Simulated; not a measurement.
Consider the formal exchange of groups at the Se–Ge bond: `[Cl][GeH]([Cl])[SeH]` + `CBC` → `CBC[SeH]` + `[Cl][GeH2][Cl]`.

Program: an electronic-structure code. Geometries: PBE0-D4/def2-TZVP. ΔE: electronic, gas phase. CBS: MP2 limit from def2 TZ/QZ plus the TZ coupled-cluster correction, frozen cores. DFT in def2-TZVPP. B3LYP here is the variant with VWN-RPA as its local correlation; programs differ in this. HSE06 is defined as in plane-wave codes. For Ge, Se outer-core shells are correlated without core-valence functions, which leaves a few kJ/mol of doubt a bond. Scalar relativity is left out up to krypton. Each species was taken in one conformer, which may not be the lowest. Close contacts that the SMILES don't draw, and that count in the energies: Se···B 2.35 Å in `CBC[SeH]`.

```json
{"level": "LDA (SPW92)", "ΔE (kJ/mol)": "71.7", "difference from CCSD(T)/CBS": "-10.7"}
{"level": "PBE-D4", "ΔE (kJ/mol)": "79.4", "difference from CCSD(T)/CBS": "-3.0"}
{"level": "revPBE-D4", "ΔE (kJ/mol)": "76.3", "difference from CCSD(T)/CBS": "-6.1"}
{"level": "BLYP-D4", "ΔE (kJ/mol)": "87.1", "difference from CCSD(T)/CBS": "4.7"}
{"level": "B97M-V", "ΔE (kJ/mol)": "87.3", "difference from CCSD(T)/CBS": "4.9"}
{"level": "PBE0-D4", "ΔE (kJ/mol)": "83.8", "difference from CCSD(T)/CBS": "1.4"}
{"level": "r2SCAN0-D4", "ΔE (kJ/mol)": "87.9", "difference from CCSD(T)/CBS": "5.5"}
{"level": "HSE06-D4", "ΔE (kJ/mol)": "83.9", "difference from CCSD(T)/CBS": "1.5"}
{"level": "BHLYP-D4", "ΔE (kJ/mol)": "97.3", "difference from CCSD(T)/CBS": "14.9"}
{"level": "CAM-B3LYP-D4", "ΔE (kJ/mol)": "91.2", "difference from CCSD(T)/CBS": "8.8"}
{"level": "ωB97X-V", "ΔE (kJ/mol)": "87.2", "difference from CCSD(T)/CBS": "4.8"}
{"level": "ωB97M-V", "ΔE (kJ/mol)": "85.9", "difference from CCSD(T)/CBS": "3.5"}
{"level": "B2PLYP", "ΔE (kJ/mol)": "87.3", "difference from CCSD(T)/CBS": "4.9"}
{"level": "PBE", "ΔE (kJ/mol)": "80.1", "difference from CCSD(T)/CBS": "-2.3"}
{"level": "revPBE", "ΔE (kJ/mol)": "82.9", "difference from CCSD(T)/CBS": "0.5"}
{"level": "BLYP", "ΔE (kJ/mol)": "89.7", "difference from CCSD(T)/CBS": "7.3"}
{"level": "r2SCAN", "ΔE (kJ/mol)": "86.1", "difference from CCSD(T)/CBS": "3.7"}
{"level": "PBE0", "ΔE (kJ/mol)": "84.1", "difference from CCSD(T)/CBS": "1.7"}
{"level": "B3LYP", "ΔE (kJ/mol)": "91.7", "difference from CCSD(T)/CBS": "9.3"}
{"level": "r2SCANh", "ΔE (kJ/mol)": "86.9", "difference from CCSD(T)/CBS": "4.5"}
{"level": "HSE06", "ΔE (kJ/mol)": "84.0", "difference from CCSD(T)/CBS": "1.6"}
{"level": "BHLYP", "ΔE (kJ/mol)": "96.0", "difference from CCSD(T)/CBS": "13.6"}
{"level": "CAM-B3LYP", "ΔE (kJ/mol)": "91.2", "difference from CCSD(T)/CBS": "8.8"}
{"level": "LC-ωPBE", "ΔE (kJ/mol)": "85.6", "difference from CCSD(T)/CBS": "3.2"}
{"level": "RPA@PBE/def2-TZVPP", "ΔE (kJ/mol)": "69.8", "difference from CCSD(T)/CBS": "-12.6"}
{"level": "HF/def2-SVP", "ΔE (kJ/mol)": "106.8", "difference from CCSD(T)/CBS": "24.4"}
{"level": "MP2/def2-SVP", "ΔE (kJ/mol)": "84.9", "difference from CCSD(T)/CBS": "2.5"}
{"level": "CCSD/def2-SVP", "ΔE (kJ/mol)": "86.9", "difference from CCSD(T)/CBS": "4.5"}
{"level": "CCSD(T)/def2-SVP", "ΔE (kJ/mol)": "82.7", "difference from CCSD(T)/CBS": "0.3"}
{"level": "HF/def2-TZVPP", "ΔE (kJ/mol)": "106.2", "difference from CCSD(T)/CBS": "23.8"}
{"level": "MP2/def2-TZVPP", "ΔE (kJ/mol)": "78.0", "difference from CCSD(T)/CBS": "-4.4"}
{"level": "SCS-MP2/def2-TZVPP", "ΔE (kJ/mol)": "79.9", "difference from CCSD(T)/CBS": "-2.5"}
{"level": "CCSD/def2-TZVPP", "ΔE (kJ/mol)": "82.2", "difference from CCSD(T)/CBS": "-0.2"}
{"level": "CCSD(T)/def2-TZVPP", "ΔE (kJ/mol)": "77.7", "difference from CCSD(T)/CBS": "-4.7"}
{"level": "HF/def2-QZVPP", "ΔE (kJ/mol)": "105.5", "difference from CCSD(T)/CBS": "23.1"}
{"level": "MP2/def2-QZVPP", "ΔE (kJ/mol)": "80.4", "difference from CCSD(T)/CBS": "-2.0"}
{"level": "SCS-MP2/def2-QZVPP", "ΔE (kJ/mol)": "82.1", "difference from CCSD(T)/CBS": "-0.3"}
{"level": "HF/CBS(def2)", "ΔE (kJ/mol)": "105.4", "difference from CCSD(T)/CBS": "23.0"}
{"level": "MP2/CBS(def2)", "ΔE (kJ/mol)": "82.6", "difference from CCSD(T)/CBS": "0.2"}
{"level": "CCSD/CBS(def2)", "ΔE (kJ/mol)": "86.9", "difference from CCSD(T)/CBS": "4.5"}
{"level": "CCSD(T)/CBS", "ΔE (kJ/mol)": "82.4", "difference from CCSD(T)/CBS": "0"}
```

(1) What do rigid-rotor, harmonic-oscillator terms from PBE0-D4/def2-TZVP frequencies (298.15 K, 1 bar) make of the CCSD(T)/CBS value? (Best estimate.)

Largest T1 diagnostic among the species: 0.010.

Results:

(1) The program gave: ΔZPE = +1.1 kJ/mol, ΔH = +79.4 kJ/mol, ΔS = -26 J/(mol·K), ΔG = +87.2 kJ/mol.

Leaving LDA and LC-ωPBE aside and taking each functional with its dispersion term where it has one, the values spread over 21.0 kJ/mol, from revPBE-D4 to BHLYP-D4. LDA lies −8.4 kJ/mol from PBE without D4. In def2-TZVPP, CCSD(T) changes the Hartree–Fock value by −28.5 kJ/mol (the triples alone add −4.5 kJ/mol) and MP2 changes it by −28.3 kJ/mol.

CCSD(T)/CBS has its own doubt, a few kJ/mol and more with outer-core shells, so smaller differences from it don't rank the levels.

Wall-clock times of runs on species here (5 to 11 atoms): revPBE-D4/def2-TZVPP single point (4 runs), 1.5 to 2.7 s each on 2 to 4 threads; LC-wPBE/def2-TZVPP single point, 2.4 s on 4 threads; HSE06-D4/def2-TZVPP single point (3 runs), 2.4 to 4.8 s each on 2 to 4 threads; r2SCAN0-D4/def2-TZVPP single point (4 runs), 4.1 to 7 s each on 2 to 4 threads; MP2/def2-QZVPP single point (4 runs), 9 to 23 s each on 2 to 4 threads; PBE0-D4/def2-TZVP vibrational analysis (4 runs), 29 s to 2.1 min each on 2 to 4 threads. The processor was Arm Neoverse V2 (where recorded). Some hosts were shared, and the program was a development build.
